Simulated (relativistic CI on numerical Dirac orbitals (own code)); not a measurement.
Level scheme of Bh67+

Calculated at this level of theory: Dirac-Coulomb-Breit CI, KLI orbitals optimised for each configuration, model QED, unscaled Slater integrals (own radial code, finite nucleus).

Configuration list (outside the closed core [Ar] 3d10): 4s2 4p6 4d4, 4s2 4p6 4d3 4f, 4s2 4p5 4d5, 4s 4p6 4d5, 4s 4p6 4d4 4f, 4s2 4p6 4d2 4f 5s, 4s2 4p6 4d3 5s, 4s2 4p6 4d3 5p, 4s2 4p6 4d3 5d, 4s2 4p6 4d2 5s 5p, 4s2 4p6 4d3 5g, 4p6 4d6, 4p5 4d7, 4s2 4p6 4d2 5s2, 4s2 4p6 4d 4f 5s2, 4s 4p6 4d2 4f 5s2, 4s2 4p6 4d 5s2 5p. Double excitations out of closed p, d and f shells are left out; levels of such configurations are missing from the list, as are those of other unlisted configurations, and high levels can miss mixing partners.

The lowest level is 4s2 4p6 4d4 3P_0, with 62 % of that term; Hund's rules for 4s2 4p6 4d4 give 5D with J = 0, of which the calculation keeps J, while another term leads.

```csv
No.,Configuration,Term,J,E (Ry),%,jj configuration (%)
1,4s2 4p6 4d4,3P,0,0.0000,62,4d3/2^4 (100)
2,4s2 4p6 4d4,5D,1,8.7746,52,4d3/2^3 4d5/2 (100)
3,4s2 4p6 4d4,1G,4,9.4059,27,4d3/2^3 4d5/2 (100)
4,4s2 4p6 4d4,1D,2,9.6139,22,4d3/2^3 4d5/2 (99)
5,4s2 4p6 4d4,3F,3,9.7523,32,4d3/2^3 4d5/2 (99)
6,4s2 4p6 4d4,5D,2,17.9531,62,4d3/2^2 4d5/2^2 (99)
7,4s2 4p6 4d4,5D,0,17.9937,68,4d3/2^2 4d5/2^2 (100)
8,4s2 4p6 4d4,3H,4,18.1736,41,4d3/2^2 4d5/2^2 (100)
9,4s2 4p6 4d4,5D,3,18.2561,46,4d3/2^2 4d5/2^2 (99)
10,4s2 4p6 4d4,3H,5,18.4442,65,4d3/2^2 4d5/2^2 (100)
11,4s2 4p6 4d4,1I,6,18.6178,57,4d3/2^2 4d5/2^2 (100)
12,4s2 4p6 4d4,3D,1,18.7270,48,4d3/2^2 4d5/2^2 (99)
13,4s2 4p6 4d4,3F,3,18.8195,45,4d3/2^2 4d5/2^2 (100)
14,4s2 4p6 4d4,3G,4,18.9152,49,4d3/2^2 4d5/2^2 (100)
15,4s2 4p6 4d4,3F,2,18.9947,35,4d3/2^2 4d5/2^2 (100)
16,4s2 4p6 4d4,3F,2,19.6329,56,4d3/2^2 4d5/2^2 (100)
17,4s2 4p6 4d4,3F,4,19.8905,64,4d3/2^2 4d5/2^2 (100)
18,4s2 4p6 4d4,1D,2,20.5876,56,4d3/2^2 4d5/2^2 (99)
19,4s2 4p6 4d4,1S,0,21.5075,62,4d3/2^2 4d5/2^2 (99)
20,4s2 4p6 4d4,5D,4,27.3909,45,4d3/2 4d5/2^3 (100)
21,4s2 4p6 4d4,5D,3,27.4333,40,4d3/2 4d5/2^3 (100)
22,4s2 4p6 4d4,3D,1,27.6898,40,4d3/2 4d5/2^3 (100)
23,4s2 4p6 4d4,3G,5,27.8066,65,4d3/2 4d5/2^3 (100)
24,4s2 4p6 4d4,3H,6,27.8418,57,4d3/2 4d5/2^3 (100)
25,4s2 4p6 4d4,3F,2,28.1932,45,4d3/2 4d5/2^3 (99)
26,4s2 4p6 4d4,3D,3,28.2910,37,4d3/2 4d5/2^3 (100)
27,4s2 4p6 4d4,1S,0,28.6323,61,4d3/2 4d5/2^3 (98)
28,4s2 4p6 4d4,3P,1,29.0317,84,4d3/2 4d5/2^3 (100)
29,4s2 4p6 4d4,3F,3,29.0549,62,4d3/2 4d5/2^3 (100)
30,4s2 4p6 4d4,1G,4,29.0729,59,4d3/2 4d5/2^3 (100)
31,4s2 4p6 4d4,1D,2,29.2110,48,4d3/2 4d5/2^3 (99)
32,4p5 4d5(2D),3F°,4,30.6448,31,4p3/2^3 4d5/2 (98)
33,4p5 4d5(2D),3P°,2,30.9626,23,4p3/2^3 4d5/2 (98)
34,4p5 4d5(2D),3D°,3,31.5997,30,4p3/2^3 4d5/2 (98)
35,4p5 4d5(2F),3D°,1,32.0265,25,4p3/2^3 4d5/2 (69)
36,4d3(2D) 4f,3H°,4,33.7367,42,4d3/2^3 4f5/2 (99)
37,4d3(2D) 4f,3F°,2,34.0447,38,4d3/2^3 4f5/2 (98)
38,4d3(2D) 4f,3G°,3,34.6529,40,4d3/2^3 4f5/2 (98)
39,4s2 4p6 4d4,3F,4,37.1467,45,4d5/2^4 (100)
40,4d3(2D) 4f,3P°,2,37.2146,22,4d3/2^3 4f7/2 (88)
41,4d3(2D) 4f,3H°,5,37.4813,25,4d3/2^3 4f7/2 (90)
42,4s2 4p6 4d4,3P,2,37.5974,28,4d5/2^4 (99)
43,4d3(2D) 4f,3F°,3,37.8338,22,4d3/2^3 4f7/2 (86)
44,4d3(2D) 4f,3G°,4,37.9455,22,4d3/2^3 4f7/2 (85)
45,4d3(2D) 4f,3D°,1,38.1006,27,4d3/2^3 4f5/2 (70)
```

Energies count from the lowest computed level; ° marks odd parity. Percentages are summed over parent terms; the parents shown are those of the largest component, closed shells are left out there. Filled j subshells are mostly left out of the jj labels.

The mean weight of the leading LS term, summed over parents, in these 45 levels is 45 %, and that of the leading jj configuration (from the same eigenvectors) 97 %, so jj coupling describes them better and the LS labels are nominal.

At this charge energies of transitions that change n are usually good to better than 1 %, and those within a shell (Δn = 0) to a few per cent.

LS names give the leading component of a level, which can be under half, so a name can repeat, a term be missing and a line seem to break the LS rules.

Cost: the calculation behind this needed 2 s (wall time) on one thread of Intel Xeon Platinum 8375C (Ice Lake). The host was shared, so the time is rough.
